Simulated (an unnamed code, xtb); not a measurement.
Relative energy of two structures of GeH3SSi2+

Structure a is a singlet given by its coordinates and structure b is a singlet given by its coordinates. Both are isolated ions in the gas phase, relaxed with B3LYP-D3(BJ)/def2-SVP.

a (Å):

```yaml
atoms:
  - { symbol: Ge, position_ang: [-3.2949, -0.6004, -1.7828] }
  - { symbol: S, position_ang: [-2.5173, 1.4810, -1.0197] }
  - { symbol: Si, position_ang: [-1.3810, -0.5700, -0.2211] }
  - { symbol: Si, position_ang: [-0.2829, 1.2349, -1.1125] }
  - { symbol: H, position_ang: [-1.5495, -0.6354, 1.2597] }
  - { symbol: H, position_ang: [0.1707, 1.1261, -2.5145] }
  - { symbol: H, position_ang: [0.3629, 2.2701, -0.2762] }
```

Close contacts (Å): Ge1–S2 2.35, Ge1–Si3 2.47, S2–Si4 2.25, Si3–Si4 2.29, Si3–H5 1.49, Si4–H6 1.48, Si4–H7 1.48.

b (Å):

| atom | x (Å) | y (Å) | z (Å) |
| --- | --- | --- | --- |
| Ge | -0.0513 | 1.5349 | 0.7047 |
| S | -0.5890 | -0.6774 | 0.9740 |
| Si | -1.7854 | 1.5502 | -1.2700 |
| Si | -1.1351 | -0.6199 | -1.0666 |
| H | -1.7218 | 2.2766 | -2.5595 |
| H | -3.0042 | 1.7625 | -0.4453 |
| H | -0.3225 | -1.4895 | -1.9622 |

Close contacts (Å): Ge1–S2 2.29, Ge1–Si3 2.63, S2–Si4 2.11, Si3–Si4 2.27, Si3–H5 1.48, Si3–H6 1.49, Si4–H7 1.49.

Energies in hartree; the thermal terms are from B3LYP-D3(BJ)/def2-SVP harmonic frequencies (ideal gas, rigid rotor, one conformer each, 298.15 K, 1 atm) and include the zero-point energy:

```
                               a            b
E, CCSD(T)/def2-SVP  −3052.271745  −3052.270605
    E, MP2/def2-SVP  −3052.208212  −3052.206171
  E, MP2/def2-TZVPP  −3052.925991  −3052.922817
  zero-point energy      0.028116      0.027530
       H(298 K) − E      0.035550      0.035120
       G(298 K) − E     −0.003530     −0.004190
```

Correct the CCSD(T) difference for the basis set by the MP2 change, then work out ΔE, ΔE₀, ΔH and ΔG for a → b in kJ/mol (1 Eh = 2625.50 kJ/mol) and the equilibrium ratio [b]/[a].

1. Differences b − a: CCSD(T) +0.001140, MP2 in the small set +0.002041, MP2 in the large set +0.003174 Eh.
2. ΔE = +0.001140 + (+0.003174 − (+0.002041)) = +0.002273 Eh = +5.97 kJ/mol.
3. ΔE₀ = ΔE + ΔZPE = +0.002273 + (−0.000586) Eh = +4.43 kJ/mol.
4. ΔH = ΔE + (−0.000430) Eh = +4.84 kJ/mol.
5. ΔG = ΔE + (−0.000660) Eh = +4.23 kJ/mol, so ΔS = (ΔH − ΔG)/T = +2.0 J/(mol K).
6. kT = 0.9442 mEh, so K = [b]/[a] = exp(−ΔG/kT) = exp(−1.71) ≈ 0.18.

The two are too close for this level to say which is favoured. An error of 4 kJ/mol in ΔG would change K by a factor of 5. HF/STO-3G gave ΔE the other sign. Large T1 diagnostics make the coupled-cluster value less sure. Mirror images and further conformers aren't counted.

Other levels gave ΔE = +16.8 (GFN2-xTB); −33.2 (HF/STO-3G, GFN2-xTB geometries); +9.3 (r2SCAN-D4/def2-SVP, GFN2-xTB geometries); −1.6 (B3LYP-D3(BJ)/def2-SVP); +13.9 (HF/def2-SVP); +5.4 (MP2/def2-SVP); +3.0 (CCSD(T)/def2-SVP) kJ/mol. The correlated steps freeze 24 core orbitals; the filled d shell of Ge is correlated, in a basis made for valence electrons. Programs: unnamed code, xtb 6.7.1.

Wall-clock times with 7 atoms in the input: unnamed code (12 runs), 0.2 to 56 s each. They ran on 2 threads of Intel Xeon 6975P-C (Granite Rapids). The times give a sense of scale. The hosts were shared, and the unnamed code was a development build.
